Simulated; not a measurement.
Computed with an electronic-structure code.

Basis-set series for `BC(=C)C[SiH3]`. Total charge 0; spin multiplicity 1. The geometry is a stationary point of PBE0-D4/def2-TZVP. It is one conformer, not always the lowest.

```csv
functional,basis,functions,energy (Eh),HOMO (eV),LUMO (eV)
PBE0-D4,def2-TZVPP,292,-433.78431,-7.63,-2.06
PBE0-D4,def2-QZVPP,568,-433.80251,-7.64,-2.07
ωB97M-V,def2-TZVPP,292,-433.97856,-9.77,-0.06
ωB97M-V,def2-QZVPP,568,-433.99558,-9.77,-0.10
```

(1) Give the rows for def2-SVP. (An estimate is asked.)

Answers

(1) The calculation gave: 
```json
{"functional": "PBE0-D4", "basis": "def2-SVP", "functions": "119", "energy (Eh)": "-433.52726", "HOMO (eV)": "-7.62", "LUMO (eV)": "-1.98"}
{"functional": "ωB97M-V", "basis": "def2-SVP", "functions": "119", "energy (Eh)": "-433.70958", "HOMO (eV)": "-9.74", "LUMO (eV)": "0.10"}
```

Wall-clock times of runs on this molecule (14 atoms): PBE0-D4/def2-SVP single point, 1.1 s; PBE0-D4/def2-TZVP vibrational analysis, 3.2 min. They ran on 4 threads of Intel Xeon 6975P-C. The hosts were shared, so the times are rough. The program was a development build.
